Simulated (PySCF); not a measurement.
Structure from 2D NMR

Compound of formula C7H13OP. Correlations simulated from computed shifts and the bond graph:

HSQC (one-bond C–H):
```
  δH     δC
7.40  147.3
6.23  134.3
6.12  134.3
4.04   59.4
3.69   38.5
1.23   23.7
```

COSY cross peaks (H two or three bonds apart, from the bond graph; peaks can be absent where the dihedral angle is near 90°):
```
  δH    δH
7.40  6.23
7.40  6.12
6.23  6.12
3.69  1.23
```

HMBC (two and three bonds, from the bond graph):
```
  δH                 δC
7.40       235.2, 134.3
6.23              147.3
6.12              147.3
4.04              235.2
3.69        235.2, 23.7
1.23  235.2, 38.5, 23.7
```

Carbons without hydrogens: δ 235.2.

One conformer, isolated molecule, equivalent nuclei averaged, non-relativistic Hamiltonian. Coordinates at the GFN2-xTB level; PBE0/pcSseg-1 with gauge-including orbitals; PySCF.

δ = σ(ref) − σ, references computed at the same level: 1H (31.72 ppm) and 13C (186.93 ppm) against TMS.

Exchangeable hydrogens are left out of these lists.

Question: Which molecule is this?

Answer: `C=C/P=C(/OC)C(C)C`.

Mapped SMILES: `[CH2:1]=[CH:2]/[P:3]=[C:4](/[O:5][CH3:6])[CH:7]([CH3:8])[CH3:9]`; H(Xn) means a hydrogen on atom n. Ha(C1) is cis to P3; Hb(C1) is trans to P3.

1. δC 235.2 is C4, a carbon double-bonded to a heavier main-group atom.
2. δC 147.3 is C2, an alkene CH (δH 7.40).
3. δC 134.3 is C1, a terminal =CH2 carbon (δH 6.12, 6.23).
4. δC 59.4 is C6, a methyl carbon bonded to O (δH 4.04).
5. δC 38.5 is C7, an sp3 CH (δH 3.69).
6. δC 23.7 is C8/C9, a methyl carbon (δH 1.23).
7. HMBC from δH 7.40 reaches the proton-free carbon C4.
8. HMBC from δH 4.04 reaches the proton-free carbon C4.
9. HMBC from δH 3.69 reaches the proton-free carbon C4.
10. HMBC from δH 1.23 reaches the proton-free carbon C4.
11. COSY links 7.40–6.23, 7.40–6.12, 6.23–6.12, 3.69–1.23.

The shifts were computed for this structure.

Shifts are as computed. Against solution values, carbons near 30 ppm lie about +3 ppm off and those near 130 ppm about +5 ppm. Of 1211 compounds with measured shifts, 218 miss one by over three times the rms of a fit or turn the order of signals round; such compounds aren't used in these exercises.

Run time: the PBE0/pcSseg-1 NMR shielding run behind this (22 atoms in its input) took 46 s on one thread of Arm Neoverse V2, with a peak memory of 1 GiB. The host was shared with other jobs.
